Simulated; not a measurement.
Species: W+. Configuration: [Xe] 4f14 5d4 6s1. Method: scalar-relativistic Kohn-Sham, PBE, spin-polarised, spherical densities, point nucleus; open shells are filled with parallel spins first (spin-orbit coupling, left out, can overturn this in heavy ions); computed with a radial shooting solver on a logarithmic mesh with Libxc functionals.

Normalised radial functions P(r) = r R(r), r in bohr:

```
   r/bohr * 5d down (the largest magnitude, 0.754, reaches the edge; | marks zero)
 0.003227                             *
 0.004408                             *
 0.006022                             *
 0.008228                             *
  0.01124                             *
  0.01536                             *
  0.02081                             |*
  0.02843                             |*
  0.03884                             | *
  0.05306                             |   *
  0.07249                             |     *
  0.09904                             |       *
   0.1353                             |       *
   0.1848                             |  *
   0.2525                        *    |
    0.345                 *           |
   0.4713                   *         |
   0.6439                             |*
   0.8796                             |               *
    1.202                             |                         *
    1.642                             |                          *
    2.243                             |                     *
    3.064                             |            *
    4.186                             |     *
    5.719                             | *
    7.813                             *
    10.67                             *
```

5d down (empty): eigenvalue -9.621 eV, 2 radial nodes at r = 0.211, 0.631 bohr, <r> = 1.95 bohr, 90 % of the charge inside 3.07 bohr.

The run behind this took 0.37 s of wall time on one thread (processor not recorded).
